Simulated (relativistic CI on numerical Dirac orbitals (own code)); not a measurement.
Computed by Dirac-Coulomb-Breit CI, orbitals from a KLI potential per configuration, a model potential for QED, unscaled Slater integrals (own radial code, finite nucleus).

The strongest absorption lines from the ground level of an ion, among the configurations computed and to levels below about 329 eV (vacuum wavelength in Å, gf): 38.097 (2.9), 53.052 (7.6), 53.091 (3.2), 53.496 (4.9), 57.506 (26), 57.537 (13), 57.868 (13), 58.009 (4.9).

(1) Which ion is it?
A. Md²⁴⁺
B. Es²²⁺
C. Lr²⁶⁺
D. Bh³⁰⁺

Results:

(1) C. Lr²⁶⁺ has 77 electrons and the ground level 5s2 5p6 5d9 2D_5/2; the strongest line goes to 5s2 5p6 5d8 5f 2F°_7/2. The pattern of lines fixes the number of electrons, and along that sequence the line energies rise steadily with the charge (about as its square where n changes within one kind of shell, about linearly where n is kept but much faster in heavy ions where fine structure, which grows about as Z⁴, sets the gap, and irregularly where shells cross), which fixes Z. Configurations outside the model, such as inner-shell arrays, can give stronger lines. At this charge energies of transitions that change n are usually good to better than 1 %, and those within a shell (Δn = 0) to a few per cent.

LS names give the leading component of a level, which can be under half, so a name can repeat, a term be missing and a line seem to break the LS rules.

Cost: the calculation behind this took 2.1 s of wall time on one thread of Intel Xeon 6975P-C (Granite Rapids). The host was shared with other jobs.
